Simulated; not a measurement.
Correlation energies from several functionals, in hartree. Species: Cm3+ [Rn] 5f7; Kr3+ [Ar] 3d10 4s2 4p3. All-electron calculation, non-relativistic Kohn-Sham, PBE, spin-polarised, spherical densities, point nucleus. Program: a radial shooting solver on a logarithmic mesh with Libxc functionals. Every spin shell is full or empty, so the densities are truly spherical. Functionals are evaluated on that one density, not self-consistently.

| functional | Cm3+ | Kr3+ |
|---|---|---|
| PW92 | -10.023 | -3.0856 |
| PZ | -10.026 | -3.0796 |
| Chachiyo | -9.9128 | -3.0401 |
| PBE | -5.9755 | -1.6290 |
| LYP | -5.1395 | -1.6224 |
| OP (B88) | -5.0635 | -1.5618 |
| TPSS | -5.9726 | -1.6322 |
| SCAN | -6.0261 | -1.6334 |
| Tao-Mo | -5.8616 | -1.5580 |

Cost: of two timed runs behind this, the shorter took 0.16 s of wall time and the longer 0.29 s, on one thread (processor not recorded).
